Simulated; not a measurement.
**What each rung costs, and what it gives**

Saddle point of CH₅BFNO, closed shell (CH₅BFNO ([CH3][NH][B]([OH])[F]) → CH₅N ([CH3][NH2]) + BOF (still joined by a long B–N bond); bonds formed: N2–H5; bonds broken: O4–H5; bonds weakened to dative contacts: B1–N2), PBE0-D4/def2-TZVP structure:

```json
{"atom": "B1", "x (Å)": "-0.4558", "y (Å)": "0.1491", "z (Å)": "1.3297"}
{"atom": "N2", "x (Å)": "0.5166", "y (Å)": "0.1272", "z (Å)": "0.1137"}
{"atom": "C3", "x (Å)": "-0.0156", "y (Å)": "-0.0651", "z (Å)": "-1.2327"}
{"atom": "O4", "x (Å)": "-0.1031", "y (Å)": "-0.9095", "z (Å)": "1.9957"}
{"atom": "H5", "x (Å)": "0.6712", "y (Å)": "-0.8352", "z (Å)": "0.9159"}
{"atom": "F6", "x (Å)": "-1.3842", "y (Å)": "1.0846", "z (Å)": "1.4809"}
{"atom": "H7", "x (Å)": "1.2470", "y (Å)": "0.8299", "z (Å)": "0.1344"}
{"atom": "H8", "x (Å)": "0.7852", "y (Å)": "-0.3121", "z (Å)": "-1.9308"}
{"atom": "H9", "x (Å)": "-0.5378", "y (Å)": "0.8261", "z (Å)": "-1.5893"}
{"atom": "H10", "x (Å)": "-0.7235", "y (Å)": "-0.8952", "z (Å)": "-1.2175"}
```

Barriers are electronic and count from the start structure reached by relaxing down the imaginary mode.

Computed with an electronic-structure code (basis: as named in each row); correlated methods freeze the cores. B3LYP uses VWN-RPA correlation. Extrapolation: Hartree–Fock as exp(−7.88 √X), correlation as X^−2.97.

Times are rough, for one single point on 4 threads of a shared host (Arm Neoverse N1).

The estimate by CCSD(T) at an estimated basis limit (MP2 extrapolated from triple and quadruple zeta, plus CCSD(T) − MP2 in triple zeta) is 48.94 kcal/mol.

| method | basis | time (s) | barrier (kcal/mol) | method less estimate |
| --- | --- | --- | --- | --- |
| HF | STO-3G | under 1 | 75.65 | 26.71 |
| PBE-D4 | STO-3G | under 1 | 33.19 | -15.76 |
| SPW92 | def2-SVP | under 1 | 37.44 | -11.50 |
| B3LYP-D4 | 6-31G | under 1 | 48.08 | -0.86 |
| PBE-D4 | def2-SVP | 1 | 39.53 | -9.41 |
| PBE0-D4 | def2-SVP | 1 | 45.12 | -3.83 |
| SPW92 | def2-TZVPP | 2 | 40.05 | -8.89 |
| BLYP-D4 | def2-TZVPP | 2 | 44.19 | -4.76 |
| PBE-D4 | def2-TZVPP | 2 | 41.80 | -7.14 |
| B3LYP-D4 | def2-TZVPP | 3 | 48.12 | -0.83 |
| BHLYP-D4 | def2-TZVPP | 3 | 53.91 | 4.97 |
| PBE0-D4 | def2-TZVPP | 3 | 46.81 | -2.13 |
| CAM-B3LYP-D4 | def2-TZVPP | 3 | 49.21 | 0.27 |
| r2SCAN0-D4 | def2-TZVPP | 5 | 49.45 | 0.51 |
| wB97M-V | def2-SVP | 6 | 46.29 | -2.66 |
| r2SCAN-D4 | def2-TZVPP | 6 | 46.14 | -2.80 |
| CCSD(T) | def2-SVP | 6 | 47.31 | -1.63 |
| B2PLYP | def2-TZVPP | 6 | 48.08 | -0.87 |
| PBE-QIDH | def2-TZVPP | 7 | 48.91 | -0.03 |
| RPA on PBE | def2-TZVPP | 7 | 47.13 | -1.81 |
| wB97X-V | def2-TZVPP | 9 | 48.62 | -0.32 |
| wB97M-V | def2-TZVPP | 10 | 48.25 | -0.69 |
| B97M-V | def2-TZVPP | 11 | 49.74 | 0.79 |
| MP2 | def2-QZVPP | 25 | 47.00 | -1.94 |
| CCSD(T) | def2-TZVPP | 160 | 48.62 | -0.32 |

All methods are single points on the PBE0-D4 structures.

T1 diagnostic: at most 0.014.

Labels in which every atom is bracketed show which atoms are joined, not bond orders.
